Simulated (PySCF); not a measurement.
Compound: GeH3PH2, GeH₅P.
SMILES: `[PH2][GeH3]`

Jobs on this species (7 atoms, 52 electrons) with PySCF (density fitting). Hardware of each: Arm Neoverse V1, one thread, shared host. Times come from a shared host and carry two figures at best. Peak memory is the resident size of the whole Python process, interpreter and libraries included.

| level and settings | work | basis functions | SCF cycles | wall time | peak memory |
| --- | --- | --- | --- | --- | --- |
| PBE0/def2-SVPD, IEF-PCM water | 6 singlets by full TDDFT, polarisability | 102 | ? | ? | ? |
| PBE0/pcSseg-1, IEF-PCM water | shieldings | 90 | ? | ? | ? |
| PBE0-D3(BJ)/def2-SVP, grid level 1 | geometry optimisation from a GFN2-xTB start shaken at random | 75 | 27 | 8.1 s | 0.32 GiB |
| PBE0/pcSseg-1, IEF-PCM chloroform | shieldings, charges and field gradients | 90 | 9 | 4.3 s | 0.51 GiB |
| PBE0/def2-SVPD | 6 singlets by full TDDFT, polarisability, dynamic polarisability | 102 | 10 | 4.6 s | 0.44 GiB |
| PBE0/def2-SVPD, IEF-PCM chloroform | 6 singlets by full TDDFT, polarisability | 102 | 9 | 4.0 s | 0.45 GiB |

Q: Fill in the missing figures.

A: 
- PBE0/def2-SVPD, IEF-PCM water; 6 singlets by full TDDFT, polarisability: 4.0 s, 0.45 GiB, 9 SCF cycles
- PBE0/pcSseg-1, IEF-PCM water; shieldings: 3.1 s, 0.51 GiB, 9 SCF cycles

Q: What do all jobs in the table cost together?

A: About 28 s; the longest takes about 29 % of that, and about 2.6 times as long as the shortest.
